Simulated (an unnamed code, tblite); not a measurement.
Complexes of W with 0 d electrons: vertical triplet (eV) at several levels, gas phase, relaxed structures; the unnamed code, xTB through tblite. Core potentials for W in the def2 sets, no spin–orbit coupling. xTB has no spin-polarisation term. Names give formal oxidation states. The structures are stationary points that may keep the symmetry of their start. Remarks come from the PBE and PBE0 runs and from stability tests at other levels; not every state was tested. HOMO above LUMO (over both spins in singlets and doublets, within one spin in higher multiplets; at PBE or PBE0), or a gap under 0.15 eV within one spin, warns that the state may not be the lowest or that an electron is smeared out.

| species | state | geometry | GFN1-xTB | GFN2-xTB | PBE-D4/def2-TZVP | r2SCAN-D4/def2-TZVP | PBE0-D4/def2-TZVP | remarks |
| --- | --- | --- | --- | --- | --- | --- | --- | --- |
| W(NH)2(CH2SiH3)2 (C2H12N2Si2W) | singlet | r2SCAN-D4/def2-SVP | 3.63 | 2.97 | 3.62 | 3.67 | 3.77 | – |
| W(NH)2F2 (WN2F2H2) | singlet | PBE-D4/def2-SVP | 4.39 | 3.41 | 4.21 | 4.12 | 4.03 | – |
| cis-WO2(fmdMe)2 (C6H14N4O2W) | singlet | PBE-D4/def2-SVP | 3.38 | 3.36 | 3.10 | 3.19 | 3.37 | – |
| WS2(OH)2 (WS2O2H2) | singlet | r2SCAN-D4/def2-SVP | 3.37 | 2.53 | 2.74 | 2.72 | 2.57 | – |
| W(NH)2(OMe)2 (C2H8N2O2W) | singlet | PBE-D4/def2-SVP | 4.32 | 3.50 | 3.97 | 3.95 | 3.91 | – |
| WO2Cl2 (WCl2O2) | singlet | r2SCAN-D4/def2-SVP | 5.37 | 3.80 | 4.17 | 4.13 | 4.02 | gap within one spin near zero at PBE or PBE0 (triplet) |
| W(NH)2Cl2 (WN2Cl2H2) | singlet | PBE-D4/def2-SVP | 3.93 | 2.88 | 3.66 | 3.62 | 3.60 | – |
| W(CH)F3 (CHF3W) | singlet | r2SCAN-D4/def2-SVP | 3.89 | 1.79 | 3.33 | 3.16 | 3.11 | restricted SCF unstable in HF |
| W(NMe)Cl4 (CH3Cl4NW) | singlet | PBE-D4/def2-SVP | 2.85 | 2.13 | 2.23 | 2.25 | 2.32 | restricted SCF unstable in HF, gap within one spin near zero at PBE or PBE0 (triplet) |

Over the 9 species that have every level, the mean is 3.90 at GFN1-xTB, 2.93 at GFN2-xTB, 3.45 at PBE-D4/def2-TZVP, 3.42 at r2SCAN-D4/def2-TZVP, 3.41 at PBE0-D4/def2-TZVP.

Cost: r2SCAN-D4/def2-SVP relaxation in the unnamed code (4 runs, 5 to 19 atoms), 7.5 to 95 s each on 4 threads. Each time covers all that its run computed. The hosts were shared, so the times are rough. The unnamed code was a development build.
